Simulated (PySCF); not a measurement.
Species: C₃H₆B₂.
SMILES: `BBC1C=C1`

Torsions of this conformer, `[BH2:1][BH:2][CH:3]1[CH:4]=[CH:5]1`: B1–B2–C3–C4 150°.

The closed-shell ground state was solved at several levels (PySCF, density fitting, gas phase, non-relativistic). One conformer (not necessarily the lowest) at the PBE0-D3(BJ)/def2-SVP geometry, without solvent, vibrations or thermal averaging.

```tsv
level	basis functions	total energy (Eh)	HOMO (eV)	LUMO (eV)	gap (eV)	dipole (D)
PBE0/6-31G*	82	-167.2470	-6.94	-1.02	5.92	1.72
PBE0/STO-3G	31	-165.2194	-5.55	1.79	7.34	1.40
wB97X-D/pcSseg-2	264	-167.4749	-9.03	0.43	9.46	1.53
HF/pcSseg-2	264	-166.3643	-9.69	1.81	11.50	1.37
BLYP/pcSseg-2	264	-167.4521	-5.91	-2.30	3.61	1.69
BHandHLYP/pcSseg-2	264	-167.4287	-8.20	-0.46	7.74	1.47
PBE0/def2-TZVP	191	-167.3074	-7.17	-1.44	5.73	1.61
PBE0/IGLO-III	235	-167.3114	-7.17	-1.47	5.70	1.59
PBE0/cc-pVDZ	100	-167.2601	-7.07	-1.30	5.77	1.67
PBE0/6-31G	57	-167.2038	-7.03	-1.06	5.97	1.67
```

Problem. Estimate the row for PBE0/cc-pVTZ, a basis of 234 functions; the other rows only guide the guess.

Solution. Total energy -167.3047 Eh, HOMO -7.15 eV, LUMO -1.42 eV, gap 5.73 eV, dipole 1.64 D.

Problem. Over all these levels, which gives the widest orbital gap and which the narrowest?

Solution. HF/pcSseg-2 (Hartree–Fock, all exact exchange) has the widest, 11.50 eV, and BLYP/pcSseg-2 (GGA) the narrowest, 3.61 eV. The two share the basis. From the narrowest to the widest the HOMO moves by -3.78 eV and the LUMO by +4.11 eV.

Problem. How much does the basis alone move the frontier levels among the 7 PBE0 rows (the withheld one included)?

Solution. The HOMO by 1.62 eV and the LUMO by 3.26 eV. By rising basis size (HOMO, LUMO in eV): STO-3G -5.55, 1.79; 6-31G -7.03, -1.06; 6-31G* -6.94, -1.02; cc-pVDZ -7.07, -1.30; def2-TZVP -7.17, -1.44; cc-pVTZ -7.15, -1.42; IGLO-III -7.17, -1.47.

Problem. In the pcSseg-2 basis, how does the gap go with the fixed share of exact exchange?

Solution. BLYP (0 %) 3.61 eV; BHandHLYP (50 %) 7.74 eV; HF (100 %) 11.50 eV. Each rise in the share widens the gap here.

Problem. How far do the dipole and the HOMO energy spread over the levels?

Solution. The dipole runs from 1.37 to 1.72 D (mean 1.58 D) and the HOMO from -9.69 to -5.55 eV.

Note: wB97X-D ran without an empirical dispersion term, which enters the total energy and its gradient alone.

Cost: 11 timed runs behind this (inputs of 11 atoms) took 1.7 to 36 s of wall time each (median 19 s), on one thread of Arm Neoverse V1 or Arm Neoverse V2. For example: PBE0/STO-3G NMR shielding, 1.7 s; PBE0/6-31G* NMR shielding, 4.6 s; PBE0/def2-TZVP NMR shielding, 14 s; PBE0/cc-pVTZ NMR shielding, 19 s; HF/pcSseg-2 NMR shielding, 22 s; BLYP/pcSseg-2 NMR shielding, 36 s. The times give a sense of scale, and aren't a controlled comparison. The hosts were shared, so the times are rough.
